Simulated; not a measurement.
Problem. Sg LXXXIII, configuration [Ar] 3d6. Method: scalar-relativistic Kohn-Sham, r2SCAN, spin-polarised, spherical densities, finite nucleus; open shells are filled with parallel spins first (spin-orbit coupling, left out, can overturn this in heavy ions); meta-GGA in the generalised Kohn-Sham scheme; Fermi nuclear charge, rms radius 5.97 fm (estimated from 0.836 A^(1/3) + 0.57 fm); computed with a radial shooting solver on a logarithmic mesh with Libxc functionals. Some entries of the table are withheld. Estimate them.

| orbital | occ. | eigenvalue (eV) | <r> (bohr) |
|---|---|---|---|
| 1s up | 1 | -172734.8 | 0.01087 |
| 1s down | 1 | -172734.7 | 0.01087 |
| 2s up | 1 | -39642.38 | 0.04541 |
| 2s down | 1 | -39608.05 | 0.04538 |
| 2p up | 3 | -32377.04 | 0.04441 |
| 2p down | 3 | -32345.00 | 0.04436 |
| 3s up | 1 | -14880.25 | 0.1147 |
| 3s down | 1 | -14833.37 | 0.1149 |
| 3p up | 3 | (1) | 0.1207 |
| 3p down | 3 | (2) | 0.1210 |
| 3d up | 5 | (3) | 0.1096 |
| 3d down | 1 | (4) | 0.1099 |
| 4s up | 0 | -7547.566 | 0.2224 |
| 4s down | 0 | -7523.730 | 0.2229 |
| 4p up | 0 | -6767.359 | 0.2362 |
| 4p down | 0 | -6745.012 | 0.2368 |

Solution. 
(1) 3p up eigenvalue (eV): -12856.12
(2) 3p down eigenvalue (eV): -12812.50
(3) 3d up eigenvalue (eV): -11613.06
(4) 3d down eigenvalue (eV): -11556.78

Run time: the calculation behind this took 0.12 s (wall time) on one thread (processor not recorded).
